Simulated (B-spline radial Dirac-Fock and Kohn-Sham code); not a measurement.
# Photoemission from At at 5030 eV, detector at θ = 54.7°, φ = 180°

System: atomic astatine, [Xe] 4f14 5d10 6s2 6p5. Method: Dirac-Hartree-Slater photoionisation with a Latter tail; cross sections with all multipoles, angular parameters from the dipole term and its interference with E2. Computed with a B-spline atomic structure program. Thresholds are tabulated edges, those marked * orbital energies of the model. For linearly polarised light dσ/dΩ = σ/(4π) [1 + β P₂(cos θ) + (δ + γ cos²θ) sin θ cos φ], with θ from the polarisation vector and φ the angle between the beam and the projection of the electron momentum on the plane normal to the polarisation. The dipole factor is 1 + βP₂ and the non-dipole term is the rest of the bracket. Open shells are filled statistically over j.

```
subshell  threshold (eV)  σ (kb)     β      γ       δ  dipole factor  non-dipole term  dσ/dΩ (kb/sr)
      3s          4317.0    14.0  1.83   1.26   0.000          1.002           -0.343          0.734
   3p1/2          4008.0    20.9  1.33   0.45   0.054          1.001           -0.167           1.38
   3p3/2          3426.0    48.0  1.45   0.07   0.019          1.001           -0.035           3.69
   3d3/2          2909.0    58.2  1.17  -0.01   0.066          1.001           -0.051           4.40
   3d5/2          2787.0    78.6  1.20   0.09   0.063          1.001           -0.076           5.79
      4s          1042.0    4.69  1.87   0.20  -0.003          1.002           -0.052          0.354
   4p1/2           886.0    5.93  1.69  -0.01  -0.008          1.001           +0.008          0.476
   4p3/2           740.0    12.0  1.73  -0.04   0.008          1.002           +0.005          0.962
   4d3/2           533.0    10.4  1.40   0.41   0.064          1.001           -0.163          0.694
   4d5/2           507.0    14.0  1.33   0.47   0.063          1.001           -0.180          0.914
   4f5/2           210.0    2.93  0.97   1.00   0.220          1.001           -0.451          0.128
   4f7/2           210.0    3.62  0.94   1.01   0.224          1.001           -0.459          0.156
      5s           195.0    1.13  1.88   0.09  -0.003          1.002           -0.022         0.0879
   5p1/2           148.0    1.29  1.72   0.00  -0.008          1.002           +0.008          0.103
   5p3/2           115.0    2.48  1.76  -0.02   0.009          1.002           -0.002          0.197
   5d3/2          48.54*    1.53  1.42   0.47   0.061          1.001           -0.177          0.100
   5d5/2          44.33*    2.02  1.34   0.53   0.061          1.001           -0.194          0.129
      6s          22.51*   0.179  1.88   0.07  -0.003          1.002           -0.017         0.0140
   6p1/2          11.51*   0.125  1.72   0.00  -0.008          1.002           +0.007         0.0100
   6p3/2           8.17*   0.204  1.76  -0.01   0.009          1.002           -0.004         0.0162
```
